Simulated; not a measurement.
A set of 12 reactions (hydrogenolysis), with CCSD(T)/CBS values in kJ/mol:

```tsv
reaction	ΔE
`C[CH2][AlH][Br]` + H₂ → `[CH3][AlH][Br]` + CH₄	-83.7
`Cl[CH2][GeH]([Cl])[Cl]` + H₂ → `[CH3][GeH]([Cl])[Cl]` + HCl	-108.3
`B[C](F)(Cl)[GeH3]` + H₂ → `B[CH](F)[GeH3]` + HCl	-78.6
`C[C@H]1B[C@@H]1F` + H₂ → `CC1BC1` + H–F	-127.5
`[CH3][GeH]([OH])[TeH]` + H₂ → `[CH3][GeH2][TeH]` + H₂O	14.8
`C[O][Al]([F])[SH]` + H₂ → `C[O][AlH][SH]` + H–F	161.3
`C[SiH](F)[O][AlH2]` + H₂ → `C[SiH2]F` + `[OH][AlH2]`	121.8
`SC[SiH]1CN1` + H₂ → `C1N[SiH2]1` + CH₃SH	-12.1
`O[CH2][SnH2][Cl]` + H₂ → `[CH3][SnH2][Cl]` + H₂O	-142.4
`C=C[SiH2][SiH2]O` + H₂ → `O[SiH2][SiH3]` + `C=C`	-19.2
`[CH3][GaH][CH2]O` + H₂ → `O[CH2][GaH2]` + CH₄	-26.8
`OC(S)[SiH2]F` + H₂ → `F[SiH3]` + `OCS`	-14.8
```

Computed with an electronic-structure code on PBE0-D4/def2-TZVP structures; ΔE is electronic, products minus reactants. CCSD(T)/CBS is the MP2 limit (def2-TZVPP, def2-QZVPP) plus CCSD(T) − MP2 in def2-TZVPP, frozen cores. This one scheme is used for every species. DFT in def2-TZVPP. B3LYP here is the variant with VWN-RPA as its local correlation; programs differ in this. Elements past krypton have def2 core potentials. For Br, Ga, Ge, Sn, Te outer-core shells are correlated without core-valence functions, which leaves a few kJ/mol of doubt a bond. Scalar relativity is left out up to krypton. One conformer a species, not always the lowest. Close contacts that the SMILES don't draw, and that count in the energies: Cl···B 2.11 Å in `B[C](F)(Cl)[GeH3]`.

Give the mean, mean absolute and largest difference (level minus CCSD(T)/CBS, kJ/mol) for: PBE-D4, B3LYP-D4, ωB97X-V, ωB97M-V, r2SCAN, PBE0, B3LYP, MP2/def2-TZVPP, SCS-MP2/def2-TZVPP, CCSD/def2-TZVPP, HF/def2-QZVPP, SCS-MP2/def2-QZVPP, HF/CBS(def2), CCSD/CBS(def2). (An estimate is asked.)

Computed: 
```json
{"level": "PBE-D4", "mean": "4.5", "mean absolute": "7.6", "largest": "19.5"}
{"level": "B3LYP-D4", "mean": "1.8", "mean absolute": "4.0", "largest": "14.5"}
{"level": "ωB97X-V", "mean": "0.2", "mean absolute": "4.3", "largest": "13.7"}
{"level": "ωB97M-V", "mean": "0.8", "mean absolute": "2.9", "largest": "11.4"}
{"level": "r2SCAN", "mean": "3.1", "mean absolute": "4.8", "largest": "15.9"}
{"level": "PBE0", "mean": "-5.4", "mean absolute": "7.2", "largest": "-13.6"}
{"level": "B3LYP", "mean": "-6.5", "mean absolute": "10.0", "largest": "-17.2"}
{"level": "MP2/def2-TZVPP", "mean": "2.6", "mean absolute": "3.6", "largest": "8.1"}
{"level": "SCS-MP2/def2-TZVPP", "mean": "-0.7", "mean absolute": "2.8", "largest": "6.5"}
{"level": "CCSD/def2-TZVPP", "mean": "-5.8", "mean absolute": "5.8", "largest": "-12.3"}
{"level": "HF/def2-QZVPP", "mean": "-18.6", "mean absolute": "18.6", "largest": "-35.8"}
{"level": "SCS-MP2/def2-QZVPP", "mean": "-0.1", "mean absolute": "2.3", "largest": "5.3"}
{"level": "HF/CBS(def2)", "mean": "-18.6", "mean absolute": "18.7", "largest": "-35.9"}
{"level": "CCSD/CBS(def2)", "mean": "-4.6", "mean absolute": "4.6", "largest": "-9.9"}
```

The largest T1 diagnostic in the set is 0.013, for `B[C](F)(Cl)[GeH3]` (customary mark 0.02).

CCSD(T)/CBS is a level of theory with its own doubt, and the functionals carry their triple-zeta basis error, so these figures describe this set and don't rank the functionals.

Wall times of runs on species here (2 to 13 atoms): PBE-D4/def2-TZVPP single point (33 runs), 0.1 to 5.5 s each on 2 to 4 threads; B3LYP-D4/def2-TZVPP single point (33 runs), 0.1 to 8.5 s each on 2 to 4 threads; wB97X-V/def2-TZVPP single point (33 runs), 0.15 to 16 s each on 2 to 4 threads; wB97M-V/def2-TZVPP single point (33 runs), 0.15 to 22 s each on 2 to 4 threads; PBE0-D4/def2-TZVP relaxation (33 runs), 0.15 s to 4.6 min each on 2 to 4 threads, plus one NVIDIA H100 GPU for one of the runs; PBE0-D4/def2-TZVP vibrational analysis (23 runs), 0.15 s to 4 min each on 2 to 4 threads. They ran on various AMD EPYC, Arm Neoverse and Intel Xeon processors (where recorded). Some hosts and some GPUs were shared, and the program was a development build.
